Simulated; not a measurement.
The gradient vanishes at this geometry of [C2H8N]+ (point group Cs).

```xyz
11

C      0.4073     1.1998    -0.1753
C     -0.6109     0.1040     0.1059
N      0.0411    -1.2567     0.0960
H      1.4124     0.7986    -0.3325
H      0.1425     1.7597    -1.0709
H      0.4686     1.9000     0.6563
H     -1.4012     0.0584    -0.6424
H     -1.0775     0.2010     1.0855
H      0.4731    -1.4483    -0.8106
H      0.7775    -1.3142     0.8031
H     -0.6327    -2.0021     0.2851
```
Charge +1, spin multiplicity 1.

### Question
Is this stationary point a minimum or a saddle point for PBE0-D3(BJ)/def2-TZVP, restricted? Give the evidence from the Hessian.

### Answer
First-order saddle, 252i cm⁻¹. Modes (cm⁻¹): 252i, 259, 405, 810, 857, 962, 978, 1068, 1172, 1191, 1359, 1406 (the lowest ones). The lowest imaginary mode moves mainly H5, H6, H4. Stepping along it and relaxing lowers the energy by 0.138 eV: the bonds are kept (that point against this one: another conformation, H–C–C–N torsions 61/62/180° against 0/120°), and the point group is then Cs (minimum). The finite-difference Hessian keeps the D3 coordination weights fixed.
